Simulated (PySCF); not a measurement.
Isomers of C6H6F2O.

All values: wB97X-D/def2-SVPD (PySCF) at GFN2-xTB geometries, gas phase, one conformer each. Core orbitals are frozen in the response; Δα² is half the sum of the squared differences of the principal polarisabilities.

(1) Rank by polarisability anisotropy Δα, lowest first.
A. `[CH3:1]/[C:2](=[CH:3]\[CH2:4][F:5])[C:6]([F:7])=[C:8]=[O:9]` with C2–C3–C4–F5 179°, C1–C2–C6–F7 180°
B. `[CH2:1]=[CH:2][C@@:3]1([C:4](=[O:5])[F:6])[CH2:7][C@H:8]1[F:9]` with C1–C2–C3–C4 -43°, C2–C3–C4–O5 168°
C. `[CH2:1]=[C:2]1[CH:3]=[C:4]([O:5][CH:6]([F:7])[F:8])[CH2:9]1` with C3–C4–O5–C6 4°, C4–O5–C6–F7 165°
D. `[F:1][CH2:2][C:3]1=[CH:4][O:5][CH:6]=[C:7]([F:8])[CH2:9]1` with F1–C2–C3–C4 0°

(2) Rank by dipole moment, lowest first.
A. `[CH2:1]=[CH:2][C@@:3]1([C:4](=[O:5])[F:6])[CH2:7][C@H:8]1[F:9]` with C1–C2–C3–C4 -43°, C2–C3–C4–O5 168°
B. `[CH2:1]=[C:2]1[CH:3]=[C:4]([O:5][CH:6]([F:7])[F:8])[CH2:9]1` with C3–C4–O5–C6 4°, C4–O5–C6–F7 165°
C. `[CH3:1]/[C:2](=[CH:3]\[CH2:4][F:5])[C:6]([F:7])=[C:8]=[O:9]` with C2–C3–C4–F5 179°, C1–C2–C6–F7 180°
D. `[F:1][CH2:2][C:3]1=[CH:4][O:5][CH:6]=[C:7]([F:8])[CH2:9]1` with F1–C2–C3–C4 0°

## Answers

(1) B (3.40 Å³), D (4.68 Å³), C (7.71 Å³), A (9.30 Å³).

(2) D (1.23 D), B (1.89 D), A (2.18 D), C (2.45 D).

All values together:

```json
{"SMILES": "C/C(=C\\CF)C(F)=C=O", "μ (D)": "2.45", "HOMO (eV)": "-8.25", "LUMO (eV)": "-0.46", "α (Å³)": "11.86", "Δα (Å³)": "9.30"}
{"SMILES": "FCC1=COC=C(F)C1", "μ (D)": "1.23", "HOMO (eV)": "-8.28", "LUMO (eV)": "1.75", "α (Å³)": "10.61", "Δα (Å³)": "4.68"}
{"SMILES": "C=C1C=C(OC(F)F)C1", "μ (D)": "1.89", "HOMO (eV)": "-8.52", "LUMO (eV)": "1.22", "α (Å³)": "11.69", "Δα (Å³)": "7.71"}
{"SMILES": "C=C[C@@]1(C(=O)F)C[C@H]1F", "μ (D)": "2.18", "HOMO (eV)": "-9.67", "LUMO (eV)": "0.98", "α (Å³)": "10.63", "Δα (Å³)": "3.40"}
```

Conformers: `[CH3:1]/[C:2](=[CH:3]\[CH2:4][F:5])[C:6]([F:7])=[C:8]=[O:9]` with C2–C3–C4–F5 179°, C1–C2–C6–F7 180°; `[F:1][CH2:2][C:3]1=[CH:4][O:5][CH:6]=[C:7]([F:8])[CH2:9]1` with F1–C2–C3–C4 0°; `[CH2:1]=[C:2]1[CH:3]=[C:4]([O:5][CH:6]([F:7])[F:8])[CH2:9]1` with C3–C4–O5–C6 4°, C4–O5–C6–F7 165°; `[CH2:1]=[CH:2][C@@:3]1([C:4](=[O:5])[F:6])[CH2:7][C@H:8]1[F:9]` with C1–C2–C3–C4 -43°, C2–C3–C4–O5 168°.

Run times: 4 timed runs behind this (TDDFT wB97X-D/def2-SVPD; inputs of 15 atoms) needed 53 to 98 s of wall time each, on one thread of various Arm Neoverse processors. The hosts were shared, so the times are rough.
